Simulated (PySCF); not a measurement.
# Substituent chemical shifts

Parent skeleton `[SiH3:1][NH:2][SiH3:3]`; one hydrogen on atom 1 is replaced by X. Hydrogens on one atom are averaged.

How the numbers were obtained: GFN2-xTB geometry, σ from GIAO-PBE0/pcSseg-1, in PySCF (one computed conformer, relativity neglected, averaged over atoms made equivalent by symmetry, fast rotation or ring inversion, in vacuum).

Shifts are taken against calculated references (same method and geometry level): ²⁹Si (σ = 349.16 ppm) and ¹H (σ = 31.72 ppm) against TMS; NH3 for ¹⁵N (σ = 267.73 ppm).

Parent (X = H): Si1 -54.5, N2 -12.4, Si3 -54.5, H(Si1) 4.75, H(Si3) 4.75 ppm. Effects are Δδ = δ(X) − δ(H), positive for deshielding.

(1) Give Δδ (ppm) for X = NHSiH3, SSiH3, ethynyl, cBu, CONH2, CH2OCH3, CCl3, OCH3, CH2NH2.

(2) Which position responds most, and to which substituents?

Answers

(1) 
```tsv
X	SMILES	Si1	N2	Si3	H(Si1)	H(Si3)
NHSiH3	[SiH3]N[SiH2]N[SiH3]	+25.5	+20.2	-5.6	+0.43	-0.01
SSiH3	[SiH3]N[SiH2]S[SiH3]	+34.0	+12.1	-3.3	+0.60	+0.02
ethynyl	C#C[SiH2]N[SiH3]	-2.2	+10.7	-2.7	+0.33	+0.00
cBu	[SiH3]N[SiH2]C1CCC1	+26.8	+8.6	-2.9	+0.12	-0.08
CONH2	NC(=O)[SiH2]N[SiH3]	-5.8	-0.2	-2.1	+0.15	+0.07
CH2OCH3	COC[SiH2]N[SiH3]	+11.7	+2.3	-0.6	+0.20	-0.05
CCl3	[SiH3]N[SiH2]C(Cl)(Cl)Cl	+33.2	+11.7	-1.1	+0.10	+0.08
OCH3	CO[SiH2]N[SiH3]	+31.5	+13.6	-8.6	+0.37	-0.07
CH2NH2	NC[SiH2]N[SiH3]	+18.7	-0.1	-3.0	+0.07	+0.03
```

(2) Si1: from -5.8 ppm with CONH2 to +34.0 ppm with SSiH3.

Experimental scales use liquid or dissolved standards, which lie at an offset from isolated NH3 (liquid NH3: subtract about 20 ppm).

Cost: 10 timed runs behind this (PBE0/pcSseg-1 NMR shielding; inputs of 10 to 20 atoms) needed 5.2 to 52 s of wall time each (median 22 s), on one thread of various Arm Neoverse and Intel Xeon processors (where recorded). Some hosts were shared with other jobs, which can slow a run.
